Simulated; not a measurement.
Reactions of CH6AlNOSi, SMILES `O=C[N]([AlH2])[SiH3]`.

Program: an electronic-structure code. Geometries: PBE0-D4/def2-TZVP. ΔE: electronic, gas phase. CCSD(T)/CBS is the MP2 limit (def2-TZVPP, def2-QZVPP) plus CCSD(T) − MP2 in def2-TZVPP, frozen cores. This one scheme is used for every species. Each species was taken in one conformer, which may not be the lowest. Close contacts that the SMILES don't draw, and that count in the energies: Al···F 1.99 Å in `[F][Al]([F])[S][AlH2]`; Al···F 2.01 Å in `FC[SiH2][NH][AlH2]`.

Q: Order these by ΔE at CCSD(T)/CBS, lowest first. (An estimate is asked.)
A. `O=C[N]([AlH2])[SiH3]` + `CB(C)O` → `CB(C)OC=O` + `[AlH2][NH][SiH3]`
B. `O=C[N]([AlH2])[SiH3]` + `N[SiH2]F` → `F[SiH2][NH][AlH2]` + `O=CN[SiH3]`
C. `O=C[N]([AlH2])[SiH3]` + `CC(=N)O` → `C/C(O)=[N]\[AlH2]` + `O=CN[SiH3]`
D. `O=C[N]([AlH2])[SiH3]` + HCl → `[AlH2][Cl]` + `O=CN[SiH3]`
E. `O=C[N]([AlH2])[SiH3]` + `N[SiH2]CF` → `FC[SiH2][NH][AlH2]` + `O=CN[SiH3]`
F. `O=C[N]([AlH2])[SiH3]` + `[F][Al]([F])[SH]` → `[F][Al]([F])[S][AlH2]` + `O=CN[SiH3]`

A: D (-74.4 kJ/mol), F (-55.2 kJ/mol), E (-39.5 kJ/mol), B (-12.2 kJ/mol), C (+3.5 kJ/mol), A (+29.2 kJ/mol).

Largest T1 diagnostic: 0.015, for `O=C[N]([AlH2])[SiH3]`.

Wall-clock times of runs on species here (2 to 13 atoms): CCSD(T)/def2-QZVPP single point (2 runs), 0.95 to 4.3 s each; PBE0-D4/def2-TZVP vibrational analysis (12 runs), 1.5 s to 3.7 min each. They ran on 2 to 4 threads of Arm Neoverse V1 or Arm Neoverse V2 (where recorded). Some hosts were shared, so the times are rough. The program was a development build.
